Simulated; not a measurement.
The numbers below are computed, except where a source is named.
Excited configurations of neutral dubnium: one electron is placed in a higher orbital outside [Rn] 5f14 6d2 7s2. The ground configuration is [Rn] 5f14 6d3 7s2. Code: a radial shooting solver on a logarithmic mesh with Libxc functionals. Model: Dirac Kohn-Sham, PBE, spin-unpolarised, spherical densities, point nucleus; open shells are shared between the two j in proportion to 2j + 1. Excitation = E - E(ground); binding = E(ion) - E, where the ion is the core of charge +1; n* = 1/sqrt(2 binding) in atomic units, and the quantum defect is n - n*. Eigenvalue and <r> are those of j = l + 1/2.

6f: excitation (eV) 5.732; binding (eV) 0.921; n* 3.843; quantum defect 2.157; eigenvalue (eV) -0.429; <r> (bohr) 16.98
7p: excitation (eV) 2.133; binding (eV) 4.520; n* 1.735; quantum defect 5.265; eigenvalue (eV) -1.786; <r> (bohr) 5.090
7d: excitation (eV) 5.107; binding (eV) 1.546; n* 2.966; quantum defect 4.034; eigenvalue (eV) -0.709; <r> (bohr) 10.98
7f: excitation (eV) 6.010; binding (eV) 0.644; n* 4.598; quantum defect 2.402; eigenvalue (eV) -0.367; <r> (bohr) 28.55

The Delta-SCF ionisation energy is 6.653 eV (NIST Atomic Spectra Database: 6.8 eV, theoretical). Self-interaction in the functional shifts the binding energies and quantum defects, so they are the method's values and not measured ones. Spin polarisation and multiplet splitting are left out, so open shells lie too high by an amount that depends on their filling. Sharing an open shell by 2j + 1 raises it above the true ground level by a part of the spin-orbit splitting, which enters the differences from NIST.

Beside tabulated values, note that spin-unpolarised runs miss the spin-polarisation part of the exchange energy of open shells.

Run times: 6 timed runs behind this took 0.33 to 0.47 s of wall time each (median 0.36 s), on one thread (processor not recorded).
